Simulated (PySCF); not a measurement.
Choosing a molecule for a target property.

Species are written as SMILES; each is one conformer at its optimised geometry, gas phase, non-relativistic unless stated. Electronic properties by PySCF.

The conformers computed, where there is a choice (atom-mapped SMILES and torsion angles):
- `[CH3:1][CH:2]([CH3:3])/[C:4]([SiH3:5])=[CH:6]/[S@:7]([CH3:8])=[O:9]`: C1–C2–C4–Si5 -63°, C4–C6–S7–C8 101°
- `[CH2:1]=[C:2](/[CH:3]=[CH:4]\[F:5])[C:6](=[CH2:7])[CH2:8][CH2:9][F:10]`: C1–C2–C3–C4 165°, C1–C2–C6–C7 117°, C2–C6–C8–C9 -73°, C6–C8–C9–F10 178°
- `[CH3:1][O:2][C@@H:3]1[C@@H:4]([CH3:5])[Si@H:6]1[CH2:7][S:8][CH3:9]`: C1–O2–C3–C4 158°, C4–Si6–C7–S8 165°, Si6–C7–S8–C9 -66°
- `[CH3:1][O:2][C:3](=[O:4])[c:5]1[p:6][cH:7][c:8]([CH3:9])[cH:10][p:11]1`: C1–O2–C3–O4 0°, O2–C3–C5–P6 179°
- `[CH3:1][C:2](=[O:3])[c:4]1[cH:5][cH:6][cH:7][cH:8][cH:9][c:10]1=[O:11]`: C1–C2–C4–C5 151°
- `[CH2:1]=[CH:2][P:3]([CH3:4])(=[S:5])[CH:6]=[CH2:7]`: C1–C2–P3–C4 -129°, C2–P3–C6–C7 -126°
- `[CH3:1][C:2]#[C:3][C@H:4]([C:5]#[N:6])[C:7]([F:8])=[C:9]([F:10])[F:11]`: C3–C4–C7–F8 -131°

(1) Wanted: smallest rotational constant below 0.5 GHz (GFN2-xTB) and dipole moment below 4 D (PBE0/pcSseg-1), at GFN2-xTB geometries. Which candidate meets both?
A. `p1cc(cpc1C(OC)=O)C`
B. `CO[C@@H]1[C@@H](C)[Si@H]1CSC`
C. `CC(C)/C([SiH3])=C/[S@](C)=O`
D. `C=C(/C=C\F)C(=C)CCF`
E. `[C-]#[N+]c1ccccc1`

(2) Wanted: HOMO–LUMO gap above 6.4 eV (PBE0/pcSseg-1) and HOMO energy below -7.7 eV (PBE0/pcSseg-1), at GFN2-xTB geometries. Which candidate meets both?
A. `C(#CC)[C@@H](C(F)=C(F)F)C#N`
B. `C=CP(C)(=S)C=C`
C. `CC(C)/C([SiH3])=C/[S@](C)=O`
D. `C=C(/C=C\F)C(=C)CCF`
E. `CC(=O)c1cccccc1=O`
F. `CO[C@@H]1[C@@H](C)[Si@H]1CSC`
G. `c1cccc(c1)[N+]#[C-]`

Results:

(1) A. Computed values:
```csv
species,smallest rotational constant,dipole moment
p1cc(cpc1C(OC)=O)C,0.422 GHz,3.01 D
CO[C@@H]1[C@@H](C)[Si@H]1CSC,0.537 GHz,1.41 D
CC(C)/C([SiH3])=C/[S@](C)=O,0.665 GHz,4.25 D
C=C(/C=C\F)C(=C)CCF,0.814 GHz,2.74 D
[C-]#[N+]c1ccccc1,1.292 GHz,3.90 D
```

(2) A. Computed values:
```csv
species,HOMO–LUMO gap,HOMO energy
CC(=O)c1cccccc1=O,4.50 eV,-7.29 eV
C=CP(C)(=S)C=C,5.51 eV,-6.53 eV
C=C(/C=C\F)C(=C)CCF,5.66 eV,-6.75 eV
CC(C)/C([SiH3])=C/[S@](C)=O,6.11 eV,-6.93 eV
c1cccc(c1)[N+]#[C-],6.26 eV,-7.61 eV
CO[C@@H]1[C@@H](C)[Si@H]1CSC,6.55 eV,-6.21 eV
C(#CC)[C@@H](C(F)=C(F)F)C#N,7.52 eV,-7.78 eV
```

Timing: 8 timed runs behind this (PBE0/pcSseg-1 NMR shielding; inputs of 13 to 23 atoms) needed 17 s to 3.6 min of wall time each (median 38 s), on one thread of various Arm Neoverse and Intel Xeon processors (where recorded). Some hosts were shared with other jobs, which can slow a run.
